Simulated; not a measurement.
A set of 12 reactions (ligand exchange), with CCSD(T)/CBS values in kJ/mol:

| reaction | ΔE |
| --- | --- |
| `C=C(F)C[SiH3]` + `[OH][In]([Cl])[Cl]` → `[SiH3][O][In]([Cl])[Cl]` + `C=C(C)F` | -108.0 |
| `C[CH]([AlH2])[GeH3]` + `NBO` → `OB[NH][AlH2]` + `C[CH2][GeH3]` | -89.4 |
| `C[CH2][AlH][SeH]` + NH₃ → `[NH2][AlH][SeH]` + `CC` | -102.2 |
| `F[B](F)[AlH2]` + H–F → `FB(F)F` + `[AlH3]` | -161.7 |
| `CN[SiH2][AlH2]` + `[SiH3][SeH]` → `[AlH2][Se][SiH3]` + `CN[SiH3]` | -147.7 |
| `[SiH3][GeH2][SiH3]` + HCl → `[SiH3][GeH2][Cl]` + SiH₄ | -46.2 |
| `COB(F)Br` + `O[SiH3]` → `COB(F)O[SiH3]` + HBr | -56.3 |
| `C[SiH2]OP` + `NCS` → `NCSP` + `C[SiH2]O` | -37.8 |
| `C[S][SbH][CH3]` + NH₃ → `[CH3][SbH][NH2]` + CH₃SH | 68.7 |
| `FB[CH2][GeH3]` + `C#C[SeH]` → `C#C[Se]BF` + `[CH3][GeH3]` | -48.4 |
| `[CH3][Al]([SiH3])[SiH3]` + HBr → `[CH3][Al]([SiH3])[Br]` + SiH₄ | -172.2 |
| `[SiH3][N]([SiH3])[In]([Cl])[Cl]` + `O[SiH3]` → `[SiH3][O][In]([Cl])[Cl]` + `[SiH3]N[SiH3]` | -5.8 |

Isolated molecules relaxed with PBE0-D4/def2-TZVP; ΔE leaves out vibrations. CBS: MP2 limit from def2 TZ/QZ plus the TZ coupled-cluster correction, frozen cores. This one scheme is used for every species. DFT in def2-TZVPP. B3LYP here is the variant with VWN-RPA as its local correlation; programs differ in this. def2 core potentials past Kr. For Br, Ge, In, Sb, Se outer-core shells are correlated without core-valence functions, which leaves a few kJ/mol of doubt a bond. Scalar relativity is left out up to krypton. One conformer a species, not always the lowest.

Task: Give the mean, mean absolute and largest difference (level minus CCSD(T)/CBS, kJ/mol) for: PBE-D4, r2SCAN-D4, PBE0-D4, ωB97M-V, B2PLYP, r2SCAN, PBE0, B3LYP, HF/def2-TZVPP, MP2/def2-TZVPP, CCSD/def2-TZVPP, HF/def2-QZVPP, MP2/def2-QZVPP, SCS-MP2/def2-QZVPP. (An estimate is asked.)

Result: Computed: 
```csv
level,mean,mean absolute,largest
PBE-D4,6.8,10.3,20.5
r2SCAN-D4,-1.6,3.9,-10.5
PBE0-D4,3.7,5.8,12.7
ωB97M-V,-1.7,3.7,-8.6
B2PLYP,-4.3,4.7,-10.6
r2SCAN,-2.1,4.3,-10.9
PBE0,2.2,5.2,11.7
B3LYP,-3.7,6.1,-17.5
HF/def2-TZVPP,-14.4,19.1,-34.5
MP2/def2-TZVPP,-3.0,4.4,-10.4
CCSD/def2-TZVPP,-2.3,4.8,-9.9
HF/def2-QZVPP,-14.6,19.9,-34.9
MP2/def2-QZVPP,-2.7,4.8,-12.0
SCS-MP2/def2-QZVPP,-4.4,5.3,-11.0
```

The largest T1 diagnostic in the set is 0.014, for `[OH][In]([Cl])[Cl]` (customary mark 0.02).

CCSD(T)/CBS is a level of theory with its own doubt, and the functionals carry their triple-zeta basis error, so these figures describe this set and don't rank the functionals.

Wall-clock times of runs on species here (2 to 13 atoms): PBE-D4/def2-TZVPP single point (43 runs), 0.2 to 5.5 s each on 2 to 4 threads, plus one NVIDIA H100 GPU for 2 of the runs; B97M-V/def2-TZVPP single point (37 runs), 0.45 to 20 s each on 2 to 4 threads, plus one NVIDIA H100 GPU for 2 of the runs; MP2/def2-QZVPP single point (30 runs), 4.3 to 39 s each on 2 to 4 threads, plus one NVIDIA H100 GPU for one of the runs; PBE0-D4/def2-TZVP vibrational analysis (37 runs), 1.2 s to 3.4 min each on 2 to 4 threads, plus one NVIDIA H100 GPU for 2 of the runs. They ran on various AMD EPYC, Arm Neoverse and Intel Xeon processors (where recorded). Some hosts and some GPUs were shared with other jobs. The program was a development build.
